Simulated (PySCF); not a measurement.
Computed magnetic data of one metal complex (SC-NEVPT2 in the d shell, PySCF, with spin-orbit coupling):

```csv
T / K,χT / cm³ K mol⁻¹,μeff / μB
2,0.929,2.73
5,0.929,2.73
10,0.930,2.73
20,0.932,2.73
30,0.934,2.73
50,0.937,2.74
75,0.942,2.75
100,0.947,2.75
150,0.956,2.77
200,0.965,2.78
250,0.974,2.79
300,0.983,2.80
```

Powder magnetisation at 2 K: 0.41 μB at 0.5 T, 0.78 μB at 1 T, 1.32 μB at 2 T, 1.62 μB at 3 T, 1.85 μB at 5 T, 1.91 μB at 7 T.

Which of these complexes, all computed at model or optimised geometries, gave the data?
A. [Ni(H2O)3]2+ (d8, trigonal planar)
B. [V(NCO)4]- (d2, tetrahedral)
C. Ni(OH)2 (d8, linear)
D. [Nb(NH3)3]3+ (d2, trigonal planar)

B. [V(NCO)4]- (d2, tetrahedral) has NEVPT2: 2S+1 = 3, 2.80 μB at 300 K, 2.73 μB at 10 K, 1.91 μB at 7 T. The others: [Ni(H2O)3]2+ (d8, trigonal planar) has NEVPT2: 2S+1 = 3, 5.27 μB at 300 K, 4.83 μB at 10 K, 2.41 μB at 7 T; Ni(OH)2 (d8, linear) has NEVPT2: 2S+1 = 3, 4.05 μB at 300 K, 1.73 μB at 10 K, 0.46 μB at 7 T; [Nb(NH3)3]3+ (d2, trigonal planar) has NEVPT2: 2S+1 = 3, 1.88 μB at 300 K, 0.34 μB at 10 K, 0.02 μB at 7 T.

The d shell alone is too small an active space for [Nb(NH3)3]3+ (an active orbital has only 0.62 squared overlap with the free ion's shell): its levels, fitted parameters, g values and moments show what this model gives and aren't sound predictions.

Cost: 4 timed runs behind this (inputs of 5 to 13 atoms) took 1.7 to 28 s of wall time each, on one thread of various AMD EPYC, Arm Neoverse and Intel Xeon processors. The hosts were shared with other jobs.
